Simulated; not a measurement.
Born–Oppenheimer molecular dynamics of C$_{2}$H$_{6}$ClGeN (11 atoms, charge 0, multiplicity 1). It starts at the highest image of a converged band. Of that band: The profile has 2 maxima (images 2, 4) with wells between them (image 3): this band takes more than one step, which may be the mechanism or a detour left from its start path. Neighbouring images differ by up to 3.5 eV, so the band resolves the path poorly. A vibrational analysis at the climbing image gives one clearly imaginary mode, 2060i cm⁻¹: a first-order saddle point.

Method: RKS B3LYP/def2-SVP.

```yaml
ensemble: NVE (velocity Verlet)
time_step: 0.5 fs
steps_asked: 200
starting_velocities_drawn_for: 100 K
seed: 8489
```

First frame:

```xyz
11
Properties=species:S:1:pos:R:3
N 0.265 1.653 1.786
C 0.193 1.421 0.495
Ge -0.830 -0.086 -0.293
C 0.443 -1.256 -1.260
Cl 1.674 -1.933 -0.119
H -0.169 1.082 2.548
H 0.977 2.303 1.111
H -1.534 -0.904 0.828
H -1.869 0.448 -1.306
H -0.068 -2.101 -1.740
H 0.982 -0.685 -2.029
```

Task: How far do the bonds stretch over the last three quarters of this one trajectory? (Pairs bonded in most of those frames.)

Result: 
```json
{"bond": "N1–C2", "mean (Å)": "1.310", "spread (Å)": "0.021", "shortest": "1.27", "longest": "1.35"}
{"bond": "N1–H6", "mean (Å)": "1.057", "spread (Å)": "0.057", "shortest": "0.96", "longest": "1.17"}
{"bond": "N1–H7", "mean (Å)": "1.099", "spread (Å)": "0.138", "shortest": "0.85", "longest": "1.32"}
{"bond": "C2–Ge3", "mean (Å)": "2.004", "spread (Å)": "0.075", "shortest": "1.89", "longest": "2.11"}
{"bond": "Ge3–C4", "mean (Å)": "1.985", "spread (Å)": "0.013", "shortest": "1.97", "longest": "2.02"}
{"bond": "Ge3–H8", "mean (Å)": "1.565", "spread (Å)": "0.028", "shortest": "1.51", "longest": "1.61"}
{"bond": "Ge3–H9", "mean (Å)": "1.550", "spread (Å)": "0.010", "shortest": "1.53", "longest": "1.57"}
{"bond": "C4–Cl5", "mean (Å)": "1.816", "spread (Å)": "0.019", "shortest": "1.79", "longest": "1.86"}
{"bond": "C4–H10", "mean (Å)": "1.099", "spread (Å)": "0.012", "shortest": "1.08", "longest": "1.12"}
{"bond": "C4–H11", "mean (Å)": "1.099", "spread (Å)": "0.006", "shortest": "1.09", "longest": "1.11"}
```

Mean temperature of the second half: 876 K. The conserved energy stayed within 2.1 meV per atom of its start (net change -1 meV per atom), so there is no drift, though single steps change it by up to 26 meV in the whole system, a sign of fast motions only just resolved. The kinetic energy rose, since the run started high on the potential surface and went downhill. A run of 0.1 ps of so small a system gives no equilibrium averages. The orbitals stay closed-shell, which can raise the energy where a bond breaks towards radicals; this wasn't checked here.

Run time: 5.9 min on 2 threads of AMD EPYC 9R45 96-Core Processor (Zen 5), with other jobs on the host, peak memory 0.34 GiB.
